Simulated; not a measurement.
Consider the formal exchange of groups at the Al–C bond: `[CH3][AlH][CH]=N` + `NC1CCC1` → `N=[CH][AlH][NH2]` + `CC1CCC1`.

Computed with an electronic-structure code on PBE0-D4/def2-TZVP structures; ΔE is electronic, products minus reactants. CCSD(T)/CBS adds triple-zeta CCSD(T) − MP2 to the extrapolated MP2 energy (def2 sets, frozen cores). Functionals use def2-TZVPP. Each species was taken in one conformer, which may not be the lowest.

| level | ΔE (kJ/mol) |
| --- | --- |
| PBE0-D4 | -112.0 |
| ωB97M-V | -116.8 |
| B2PLYP | -120.5 |
| PBE | -109.4 |
| r2SCAN | -117.0 |
| CCSD/def2-TZVPP | -121.3 |
| HF/def2-QZVPP | -121.7 |
| SCS-MP2/def2-QZVPP | -125.1 |

**Question.** What does CCSD(T)/CBS give? (An estimate is asked.)

**Answer.** The calculation gave: -120.9 kJ/mol. The listed levels differ from it by 8.9, 4.1, 0.4, 11.5, 3.9, -0.4, -0.8, -4.2 kJ/mol.

Largest T1 diagnostic among the species: 0.012.

CCSD(T)/CBS has its own doubt, a few kJ/mol and more with outer-core shells, so smaller differences from it don't rank the levels.

Wall-clock times of runs on species here: PBE0-D4/def2-TZVP vibrational analysis (2 runs), 90 s to 2 min each. They ran on 2 threads of Arm Neoverse V2. Shared hosts; development build.
